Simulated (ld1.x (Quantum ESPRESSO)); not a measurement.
## Pseudopotential generation for Fm: TM, PBE, scalar-relativistic.

| Item | Value |
| --- | --- |
| Element | Fm (Z = 100) |
| Generator | ld1.x (Quantum ESPRESSO) 7.5 |
| Type | norm-conserving Troullier–Martins (Kleinman–Bylander form) |
| Functional | PBE |
| Relativity | scalar-relativistic |
| Frozen core | [Xe] 4f14 5d10 |
| Valence charge | 22 |
| Reference configuration | 5f12 6s2 6p6 6d0 7s2 7p0 |
| Partial waves | 6p (bound): rc 3.18 bohr; 6d (bound, empty): rc 2.65 bohr; 5f (bound): rc 1.40 bohr; 6s (bound): rc 1.40 bohr |
| Local potential | the s channel |
| Core correction | a·sin(br)/r model core inside 1.10 bohr |

Occupied shells without a wave of their own: 7s. They enter only through the test configuration that unscreens the potential, and ld1.x also counts them in the model core charge.

What the tests gave:

| Quantity | Value |
| --- | --- |
| Cutoffs needed | 160 Ry and 230 Ry (the cutoffs (Ry, on a coarse ladder) from which the occupation-weighted sum of valence levels, in a spherical-Bessel basis at the reference potential, stays within 10 and 1 mRy of its value at 400 Ry) |
| Ghost test | no extra level below or beside the all-electron valence levels (p, d, f, s tested) (spherical-Bessel basis up to 400 Ry, 20 bohr box) |
| Largest excitation error | -993 meV (all-electron minus pseudo) for 5f10 6s2 6p6 6d0 7s0 7p0, out of 7 test configurations |

ld1.x takes every shell without a wave as core, so the model core holds the 7s electrons as well and exchange and correlation see them twice. This cancels in the reference configuration, but the file is broken for other ones, and its errors say nothing about a proper core correction.

Generation and tests took about 2.5 s on one core of a shared server CPU.
